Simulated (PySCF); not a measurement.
Can point charges reproduce the dipole moment of `C#Cc1pccc(C)p1`?

Coordinates (GFN2-xTB, Å) and charges (e) from the PBE0/pcSseg-1 density (PySCF):

| atom | x | y | z | Mulliken | IAO | Hirshfeld | ESP-fitted |
| --- | --- | --- | --- | --- | --- | --- | --- |
| C1 | 3.005 | -2.867 | -0.715 | -0.3603 | -0.2279 | -0.1018 | -0.4282 |
| C2 | 2.266 | -1.935 | -0.533 | +0.4791 | -0.0210 | -0.0652 | +0.0391 |
| C3 | 1.399 | -0.842 | -0.318 | -0.8497 | -0.4555 | -0.1099 | +0.2196 |
| P4 | 2.186 | 0.629 | 0.214 | +0.5480 | +0.4215 | +0.1175 | -0.1830 |
| C5 | 0.852 | 1.723 | 0.377 | -0.3690 | -0.3734 | -0.1015 | +0.0888 |
| C6 | -0.490 | 1.498 | 0.149 | -0.0039 | -0.1250 | -0.0399 | -0.5838 |
| C7 | -1.089 | 0.322 | -0.275 | -0.5571 | -0.1922 | -0.0381 | +0.4967 |
| C8 | -2.582 | 0.320 | -0.456 | -0.1596 | -0.4217 | -0.1188 | -0.5411 |
| P9 | -0.289 | -1.188 | -0.629 | +0.5876 | +0.4048 | +0.1179 | -0.2417 |
| H10 | 3.653 | -3.677 | -0.871 | +0.0446 | +0.2058 | +0.0950 | +0.3095 |
| H11 | 1.134 | 2.717 | 0.707 | +0.1375 | +0.1690 | +0.0492 | +0.1314 |
| H12 | -1.158 | 2.336 | 0.321 | +0.0987 | +0.1489 | +0.0519 | +0.2287 |
| H13 | -2.932 | -0.654 | -0.795 | +0.1240 | +0.1518 | +0.0429 | +0.1607 |
| H14 | -2.880 | 1.070 | -1.189 | +0.1400 | +0.1574 | +0.0504 | +0.1514 |
| H15 | -3.081 | 0.558 | 0.484 | +0.1402 | +0.1575 | +0.0504 | +0.1519 |

Task: Compute μ = Σ q r for each scheme (1 e·Å = 4.803 D) and compare with the dipole of the full density.

Result: The full density gives (-1.75, 1.44, 0.22) D, 2.28 D in size; dipole vectors point from the negative to the positive end.

```csv
scheme,μx,μy,μz,size (D),share of the full size (%),angle to the full dipole (°)
Mulliken,-2.14,0.88,-0.01,2.32,102,18
IAO,-0.66,0.20,-0.02,0.69,30,24
Hirshfeld,-0.90,0.57,0.06,1.07,47,7
ESP-fitted,-1.75,1.44,0.23,2.27,100,0
```

Task: Which set comes closest?

Result: Length of the difference vector: ESP-fitted 0.00 D, Mulliken 0.72 D, Hirshfeld 1.23 D, IAO 1.67 D. Closest: ESP-fitted. 

Task: What is left for the Hirshfeld atoms' own dipoles?

Result: The shares of the density sum to the whole, so what Σ q r misses lies in dipoles about the nuclei. The atomic dipoles sum to (-1.75, 1.44, 0.22) − (-0.90, 0.57, 0.06) = (-0.85, 0.87, 0.16) D, 1.23 D in size.

Task: With the origin at the mean of the coordinates, (0.000, 0.001, -0.235) Å, which are the largest single terms, by size, of the Hirshfeld dipole along the direction of the full one?

Result: H10 -2.37, C1 +2.04, C8 -1.23, C2 +0.94, C3 +0.85 D; all 15 atoms together +1.06 D. The single terms depend on the origin, their sum doesn't.

Task: Give the size of the full dipole in other units.

Result: 2.28 D = 0.895 au = 0.474 e·Å = 7.59 × 10⁻³⁰ C·m.

Geometry: GFN2-xTB; no solvent, vibrations or thermal averaging.

These values come from a run that also computed NMR shieldings. The run took 48 s wall (with the writing of density and orbital grids) on one thread, Arm Neoverse V1 (aarch64), on a shared host, and the process peaked at 0.86 GiB of memory.
